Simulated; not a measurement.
Reactions of `OBCCCl`.

Isolated molecules relaxed with PBE0-D4/def2-TZVP; ΔE leaves out vibrations. CCSD(T)/CBS adds triple-zeta CCSD(T) − MP2 to the extrapolated MP2 energy (def2 sets, frozen cores). This one scheme is used for every species. Functionals use def2-TZVPP. B3LYP here is the variant with VWN-RPA as its local correlation; programs differ in this. def2 core potentials past Kr. For Br, In outer-core shells are correlated without core-valence functions, which leaves a few kJ/mol of doubt a bond. Scalar relativity is left out up to krypton. Each species was taken in one conformer, which may not be the lowest. Close contacts that the SMILES don't draw, and that count in the energies: In···Cl 2.94 Å in `ClC[CH2][InH2]`.

| reaction | ωB97M-V (eV) | B3LYP-D4 (eV) |
| --- | --- | --- |
| `OBCCCl` + HBr → `OBCCBr` + HCl | -0.07 | -0.08 |
| `OBCCCl` + `C[SiH2]C(F)Cl` → `OBC(F)Cl` + `C[SiH2]CCCl` | -0.10 | -0.12 |
| `OBCCCl` + `O[B](F)[InH2]` → `OBB(O)F` + `ClC[CH2][InH2]` | 0.29 | 0.28 |
| `OBCCCl` + `BC=O` → `BBCCCl` + `O=CO` | 1.10 | 1.06 |
| `OBCCCl` + `[OH][AlH2]` → `[AlH2][O]CCCl` + `BO` | 0.98 | 0.91 |
| `OBCCCl` + `C=C(N)S` → `C=C(N)SBO` + `CCCl` | -0.90 | -0.94 |
| `OBCCCl` + `N=CCO` → `N=CBO` + `OCCCCl` | 0.22 | 0.23 |
| `OBCCCl` + `COCF` → `COBO` + `FCCCCl` | -1.46 | -1.46 |
| `OBCCCl` + `F[CH2][Al]([SiH3])[SiH3]` → `O[BH][Al]([SiH3])[SiH3]` + `FCCCCl` | 0.48 | 0.46 |
| `OBCCCl` + `C=CS` → `C=CSBO` + `CCCl` | -0.65 | -0.71 |

(1) Give the CCSD(T)/CBS values in the same order. (Best estimate.)

Largest T1 diagnostic: 0.021, for `BC=O`.

Results:

(1) The program gave: -0.10, -0.11, 0.17, 1.16, 0.99, -0.94, 0.17, -1.49, 0.42, -0.68 eV.

Wall-clock times of runs on species here (2 to 14 atoms): PBE0-D4/def2-TZVPP single point (29 runs), 0.2 to 6 s each; B97M-V/def2-TZVPP single point (18 runs), 0.7 to 12 s each; PBE0-D4/def2-TZVP relaxation (29 runs), 0.65 s to 2.7 min each; CCSD(T)/def2-TZVPP single point (29 runs), 0.25 s to 11 min each. They ran on 2 to 4 threads of various AMD EPYC, Arm Neoverse and Intel Xeon processors (where recorded). Some hosts were shared with other jobs. The program was a development build.
